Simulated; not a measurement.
Values are calculated unless marked as measured or tabulated.
The table gives one normalised radial function P(r) = r R(r) of Cf3+ in [Rn] 5f9 (r in bohr). Code: a radial shooting solver on a logarithmic mesh with Libxc functionals. Model: non-relativistic Kohn-Sham, PBE, spin-unpolarised, spherical densities, point nucleus; relativity is left out, which matters for an element this heavy.

r,P
0.002581,0.0143
0.00347,0.0247
0.004629,0.0414
0.006223,0.0691
0.008367,0.1120
0.01125,0.1744
0.015,0.2543
0.02017,0.3462
0.02712,0.4170
0.03646,0.4075
0.04863,0.2523
0.06538,-0.0806
0.0879,-0.4630
0.1182,-0.5802
0.1576,-0.1752
0.2119,0.5602
0.2849,0.8256
0.38,0.1177
0.5109,-1.0136
0.6869,-1.4437
0.9236,-0.9834
1.232,-0.3878
1.656,-0.0827
2.227,-0.0087
2.994,-0.0004
3.993,0.0000
5.368,0.0000

Which n and l does it have? It may be an empty orbital.

Answer. n = 5, l = 1: the number of nodes gives n - l - 1 = 3, the rise at small r (about r^(l+1)) gives l, and the extent must fit the shell. The curve is that of 5p. 5p: eigenvalue -262.77 eV, 3 radial nodes at r = 0.0615, 0.170, 0.392 bohr, <r> = 0.707 bohr, 90 % of the charge inside 1.00 bohr.

Cost: the calculation behind this took 0.15 s of wall time on one thread (processor not recorded).
